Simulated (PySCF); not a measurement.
Compound: Cu(acnac)(C2H4), C7H12CuNO (singlet state).
Structure used (PBE0-D3(BJ)/def2-SVP), in Å, numbered top down from 1:
```
atom  x, y, z in Å
Cu1   -0.700   -1.345    0.007
O2     1.183   -0.947   -0.224
C3     1.641    0.234   -0.192
C4     3.133    0.367   -0.400
C5     0.903    1.408    0.018
C6    -0.492    1.497    0.223
C7    -1.069    2.881    0.379
N8    -1.305    0.463    0.253
H9     3.352    1.003   -1.271
H10    3.609    0.837    0.475
H11    3.569   -0.627   -0.558
H12    1.460    2.347    0.018
H13   -0.418    3.516    0.996
H14   -2.069    2.853    0.837
H15   -1.157    3.364   -0.608
H16   -2.271    0.733    0.411
C17   -0.936   -3.329   -0.157
C18   -2.159   -2.713    0.056
H19   -0.608   -3.606   -1.164
H20   -0.383   -3.792    0.666
H21   -2.610   -2.687    1.054
H22   -2.838   -2.501   -0.777
```

The closed-shell ground state was solved at several levels (PySCF, density fitting, gas phase, non-relativistic).

| level | basis functions | HOMO (eV) | LUMO (eV) | gap (eV) | dipole (D) |
| --- | --- | --- | --- | --- | --- |
| PBE/pcJ-1 (pcSseg-1 on Cu) | 408 | -4.67 | -1.25 | 3.42 | 1.96 |
| B3LYP/pcSseg-1 (pcSseg-2 on Cu) | 286 | -5.50 | -0.51 | 4.99 | 1.99 |
| PBE0/pcSseg-1 (pcSseg-2 on Cu) | 286 | -5.70 | -0.31 | 5.39 | 1.99 |
| PBE/pcSseg-1 (pcSseg-2 on Cu) | 286 | -4.71 | -1.28 | 3.43 | 1.93 |

(1) Estimate the row for CAM-B3LYP/def2-SVPD, a basis of 313 functions; the other rows only guide the guess.

(2) In the pcSseg-1 (pcSseg-2 on Cu) basis, how does the gap go with the fixed share of exact exchange?

(3) How far do the dipole and the HOMO energy spread over the levels?

Answers

(1) HOMO -6.98 eV, LUMO 0.64 eV, gap 7.62 eV, dipole 1.97 D.

(2) PBE (0 %) 3.43 eV; B3LYP (20 %) 4.99 eV; PBE0 (25 %) 5.39 eV. Each rise in the share widens the gap here.

(3) The dipole runs from 1.93 to 1.99 D (mean 1.97 D) and the HOMO from -6.98 to -4.67 eV.

Wall times with 22 atoms in the input: B3LYP/pcSseg-1 Cu:pcSseg-2 NMR shielding, 55 s; PBE0/pcSseg-1 Cu:pcSseg-2 NMR shielding, 82 s; PBE/pcSseg-1 Cu:pcSseg-2 NMR shielding, 83 s; PBE/pcJ-1 Cu:pcSseg-1 indirect spin-spin coupling, 95 s; TDDFT CAM-B3LYP/def2-SVPD, 2.3 min. They ran on 2 threads of Intel Xeon Platinum 8559C. Each time covers all that its run computed. The hosts were shared with other jobs, which can slow a run.
